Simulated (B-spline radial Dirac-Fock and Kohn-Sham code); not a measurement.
# Pu¹⁵⁺: eigenvalues, ΔSCF and the reference

System: plutonium as Pu¹⁵⁺, [Xe] 4f14 5d10 6s1.

The density-functional columns are spherical, spin-unpolarised Dirac-Kohn-Sham results without Breit or QED terms: −ε is minus the orbital energy of the initial state and ΔSCF the difference of two total energies. The reference in the last column comes from Dirac-Fock ΔSCF + Breit + QED. All numbers are from a radial atomic solver, in eV; a selection of levels is shown. The Kohn-Sham columns are given as differences from the reference. For the 1s level of heavy atoms much of the gap between ΔSCF and the reference is the Breit and QED part, -794.0 eV here; for other levels the error of the functional can be larger.

```tsv
level	LDA −ε − DF	LDA ΔSCF − DF	Dirac-Fock
K	-13.3	+792.6	122065.9
L1	-192.8	-31.0	23397.4
L2	-115.5	+95.2	22550.5
L3	-161.6	+1.2	18340.3
M1	-125.4	-71.0	6225.0
M2	-99.7	-41.1	5841.8
M3	-101.9	-51.1	4857.7
M4	-77.0	-16.9	4258.2
M5	-80.2	-22.6	4063.5
N1	-77.1	-49.2	1846.9
N2	-66.2	-38.1	1672.6
N3	-64.7	-38.8	1410.2
N4	-49.8	-23.8	1133.0
N5	-49.6	-24.1	1085.0
N6	-27.7	-1.3	717.9
N7	-28.1	-2.0	705.6
O2	-24.7	-8.7	555.4
O3	-25.4	-10.6	489.6
O4	-12.8	+1.1	378.1
O5	-13.0	+0.6	367.6
P1	-4.4	+4.9	277.6
```

For the outermost level NIST gives 278 ± 3 eV (theoretical); the differences from it are LDA −ε -4.78, LDA ΔSCF +4.47, Dirac-Fock -0.41 eV.

Values without a named source are computed, but for edge energies of neutral atoms, which are taken from tables.
